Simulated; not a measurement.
The silicon ion Si3+, configuration [He] 2p6 3s1 3d2 (not the ground configuration). All-electron calculation, non-relativistic Kohn-Sham, PBE, spin-polarised, spherical densities, point nucleus; open shells are filled with parallel spins first. Program: a radial shooting solver on a logarithmic mesh with Libxc functionals.

Unscreened Slater integrals over Kohn-Sham orbitals (eV). They are taken over the spin-up orbitals.

\begin{tabular}{lr}
integral & value \\ \hline
F0(3d,3d) & 13.190 \\
F2(3d,3d) & 6.6285 \\
F4(3d,3d) & 4.2463 \\
F0(3d,3s) & 14.022 \\
G2(3d,3s) & 6.6473 \\
F0(3d,2p) & 17.414 \\
F2(3d,2p) & 3.2531 \\
G1(3d,2p) & 2.2650 \\
G3(3d,2p) & 1.2794 \\
F0(3d,1s) & 17.630 \\
G2(3d,1s) & 0.014104 \\
F0(3s,3s) & 15.077 \\
F0(3s,2p) & 19.843 \\
G1(3s,2p) & 1.6960 \\
F0(3s,1s) & 21.988 \\
G0(3s,1s) & 0.73377 \\
F0(2p,2p) & 50.065 \\
F2(2p,2p) & 23.307 \\
F0(2p,1s) & 69.693 \\
G1(2p,1s) & 10.117 \\
F0(1s,1s) & 229.72 \\
\end{tabular}

Derived for the open shells (J is the average intra-shell exchange parameter used in DFT+U). 3d: Racah B = F2/49 - 5 F4/441 = 0.08713 eV, C = 35 F4/441 = 0.3370 eV, C/B = 3.87, F4/F2 = 0.641, J = (F2 + F4)/14 = 0.7768 eV.

Cost: the run behind this took 0.11 s (wall time) on one thread of Arm Neoverse N1. The host was shared with other jobs, which can slow a run.
